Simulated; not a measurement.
`F[SiH2]C1[SiH2][SiH2]1` + HCl → `ClC1[SiH2][SiH2]1` + `F[SiH3]`  (substitution at a C–Si bond)

Gas-phase electronic energies from the program, PBE0-D4/def2-TZVP geometries. CCSD(T)/CBS adds triple-zeta CCSD(T) − MP2 to the extrapolated MP2 energy (def2 sets, frozen cores). This one scheme is used for every species. DFT in def2-TZVPP. B3LYP here is the variant with VWN-RPA as its local correlation; programs differ in this. Each species was taken in one conformer, which may not be the lowest. Close contacts that the SMILES don't draw, and that count in the energies: H···Si 1.63 Å in `F[SiH2]C1[SiH2][SiH2]1`; H···Si 1.61 Å in `ClC1[SiH2][SiH2]1`.

```json
{"level": "LDA (SPW92)", "ΔE (kJ/mol)": "109.6", "difference from CCSD(T)/CBS": "-2.9"}
{"level": "PBE-D4", "ΔE (kJ/mol)": "105.9", "difference from CCSD(T)/CBS": "-6.6"}
{"level": "BLYP-D4", "ΔE (kJ/mol)": "98.9", "difference from CCSD(T)/CBS": "-13.6"}
{"level": "r2SCAN-D4", "ΔE (kJ/mol)": "112.8", "difference from CCSD(T)/CBS": "0.3"}
{"level": "B97M-V", "ΔE (kJ/mol)": "114.8", "difference from CCSD(T)/CBS": "2.3"}
{"level": "PBE0-D4", "ΔE (kJ/mol)": "111.6", "difference from CCSD(T)/CBS": "-0.9"}
{"level": "r2SCANh-D4", "ΔE (kJ/mol)": "114.1", "difference from CCSD(T)/CBS": "1.6"}
{"level": "CAM-B3LYP-D4", "ΔE (kJ/mol)": "106.7", "difference from CCSD(T)/CBS": "-5.8"}
{"level": "PBE", "ΔE (kJ/mol)": "102.1", "difference from CCSD(T)/CBS": "-10.4"}
{"level": "BLYP", "ΔE (kJ/mol)": "92.2", "difference from CCSD(T)/CBS": "-20.3"}
{"level": "B3LYP", "ΔE (kJ/mol)": "98.6", "difference from CCSD(T)/CBS": "-13.9"}
{"level": "RPA@PBE/def2-TZVPP", "ΔE (kJ/mol)": "106.2", "difference from CCSD(T)/CBS": "-6.3"}
{"level": "CCSD/def2-SVP", "ΔE (kJ/mol)": "110.5", "difference from CCSD(T)/CBS": "-2.0"}
{"level": "HF/def2-TZVPP", "ΔE (kJ/mol)": "102.3", "difference from CCSD(T)/CBS": "-10.2"}
{"level": "SCS-MP2/def2-TZVPP", "ΔE (kJ/mol)": "110.0", "difference from CCSD(T)/CBS": "-2.5"}
{"level": "MP2/def2-QZVPP", "ΔE (kJ/mol)": "116.0", "difference from CCSD(T)/CBS": "3.5"}
{"level": "CCSD(T)/CBS", "ΔE (kJ/mol)": "112.5", "difference from CCSD(T)/CBS": "0"}
```

Largest T1 diagnostic among the species: 0.015.

Leaving LDA and LC-ωPBE aside and taking each functional with its dispersion term where it has one, the values, not all of them listed here, spread over 16.9 kJ/mol, from BLYP-D4 to r2SCAN0-D4. LDA lies +7.5 kJ/mol from PBE without D4. The D4 term adds +5.8 kJ/mol with B3LYP and +3.5 kJ/mol with PBE0; it sums over pairs of atoms, weighted by their polarisabilities, and B3LYP, whose exchange is more repulsive, gets the larger term.

CCSD(T)/CBS has its own doubt, a few kJ/mol and more with outer-core shells, so smaller differences from it don't rank the levels.

Wall-clock times of runs on species here (2 to 12 atoms): BLYP-D4/def2-TZVPP single point (4 runs), 0.2 to 3.3 s each; PBE0-D4/def2-TZVPP single point (4 runs), 0.2 to 5 s each; r2SCAN-D4/def2-TZVPP single point (4 runs), 0.6 to 8.5 s each; r2SCANh-D4/def2-TZVPP single point (4 runs), 0.6 to 9 s each; PBE0-D4/def2-TZVP relaxation (4 runs), 0.65 to 42 s each; PBE0-D4/def2-TZVP vibrational analysis (4 runs), 1.5 s to 2.9 min each. They ran on 2 to 4 threads of AMD EPYC 7B13 or Arm Neoverse V1 (where recorded). Some hosts were shared with other jobs. The program was a development build.
